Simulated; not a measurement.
Values are calculated unless marked as measured or tabulated.
Rb+, configuration [Kr] (the NIST ground configuration).

Level of theory: scalar-relativistic Kohn-Sham, LDA (Slater exchange, Perdew-Wang correlation), spin-polarised, spherical densities, finite nucleus; Fermi nuclear charge, rms radius 4.2036 fm (a radial shooting solver on a logarithmic mesh with Libxc functionals).

Energy parts (hartree):
| part | energy |
|---|---|
| total | -2977.46169 |
| kinetic | 3048.35296 |
| electron-nucleus | -7171.65818 |
| Hartree | 1242.79563 |
| exchange-correlation | -96.95210 |

Orbitals (lengths in bohr, moments of r in powers of bohr; r(90%) holds 90 % of the orbital's charge):
orbital  occ.  eigenvalue (hartree)    <1/r>  r(90%)
1s          2             -551.8141    37.83  0.0722
2s          2             -73.91380    8.420   0.275
2p          6             -65.60851    8.235   0.253
3s          2             -11.12925    2.804   0.760
3p          6              -8.46587    2.653   0.791
3d         10              -4.04469    2.390   0.857
4s          2              -1.38861   0.9255    2.14
4p          6              -0.80085   0.7752    2.60
4d          0              -0.13899   0.3744    5.88
4f          0              -0.03185  0.06621    25.2
5s          0              -0.22111   0.3033    6.23
5p          0              -0.12862   0.2287    8.44

The highest occupied level is 4p at -21.792 eV. The density falls to 0.001 e/bohr^3 at r = 3.64 bohr. For comparison, the ionisation energy in NIST's Atomic Spectra Database is 27.290 eV (measured). In exact Kohn-Sham theory the highest level is minus the ionisation energy, but local and semilocal functionals leave it too shallow, through self-interaction and a potential that decays too fast; potentials with the right tail come closer. Summed over all electrons, <r^2> = 31.36 bohr^2, which gives a Langevin (diamagnetic) susceptibility term of -24.8 x 10^-6 cm^3/mol. The electron density at the nucleus is 5.553e+04 e/bohr^3 (large components only).

Timing: the calculation behind this took 0.24 s of wall time on one thread of Arm Neoverse N1. The host was shared with other jobs, which can slow a run.
